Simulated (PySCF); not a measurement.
## Frontier orbitals and the lowest excitations

Compound: Cu(THT)H, C4H9CuS (singlet state).
Geometry (PBE0-D3(BJ)/def2-SVP, Å), atoms numbered from 1 in this order:
```xyz
15
C4H9CuS angstrom
Cu     0.416    1.467   -2.202
S      0.454    1.527    0.058
C      1.402   -0.026    0.383
C      0.389   -1.052    0.880
C     -0.941   -0.750    0.202
C     -1.174    0.740    0.382
H      2.190    0.195    1.116
H      1.877   -0.333   -0.559
H      0.741   -2.074    0.673
H      0.274   -0.961    1.973
H     -0.881   -0.982   -0.875
H     -1.769   -1.337    0.629
H     -1.906    1.165   -0.318
H     -1.477    0.990    1.410
H      0.372    1.354   -3.706
```

Level of theory: PySCF 2.14.0, density-fitted response routines, TDDFT CAM-B3LYP/def2-SVPD, vertical, gas phase, core orbitals frozen in the response.

Kohn–Sham orbitals with the atoms that hold most of them (Löwdin shares over 4%, at most four atoms; ? is withheld):

```
orbital  ε (eV)                          atoms
 LUMO+2    0.92         Cu1 47%, S2 34%, C3 4%
 LUMO+1    0.57  S2 23%, Cu1 21%, C3 8%, C4 7%
   LUMO    0.39  S2 40%, Cu1 26%, C6 8%, C3 5%
   HOMO       ?                              ?
 HOMO-1   -8.45                              ?
 HOMO-2   -8.64                        Cu1 99%
 HOMO-3   -8.64                        Cu1 99%
```

(1) Which atoms hold the HOMO, and with what shares?

(2) Give the leading atoms of the HOMO-1.

(3) What is the HOMO energy, and the HOMO–LUMO gap?

## Answers

(1) Cu1 (bonded to S and H) 60%; H15 (bonded to Cu) 30%; S2 (bonded to 2 C and Cu) 7%.

(2) Cu1 (bonded to S and H) 51%; S2 (bonded to 2 C and Cu) 28%; H15 (bonded to Cu) 10%.

(3) ε(HOMO) = -7.16 eV; the gap is 7.55 eV (0.2776 hartree).

Within 0.005 eV of a neighbour in this list lie HOMO-3/HOMO-2 (point group found: C1); within a degenerate set the shares of single atoms can hang on how the components are chosen.

Q: How does S1 compare with the orbital gap of 7.55 eV?

A: S1 is at 4.59 eV (f = 0.061), 2.96 eV below the gap, made of HOMO→LUMO (82%). Without the coupling terms of the response equations the lowest excitation would equal the gap.

Q: Give energy, strength and leading configuration of S1 and S3, and follow the Löwdin shares of the leading atoms from the occupied to the empty orbital.

A: 
- S1 (4.59 eV, f 0.061), HOMO→LUMO (82%): Cu1 60% → 26%, H15 30% → at most 6%, S2 7% → 40%; the Löwdin share of copper is 60% in HOMO and 26% in LUMO
- S3 (5.24 eV, f 0.0063), HOMO-1→LUMO (71%): Cu1 51% → 26%, S2 28% → 40%; the Löwdin share of copper is 51% in HOMO-1 and 26% in LUMO

Time: 90 s (with the writing of density and orbital grids); peak memory 1.1 GiB. Hardware: one thread of an Arm Neoverse V1, shared host with 32 logical CPUs at a one-minute load of 23.
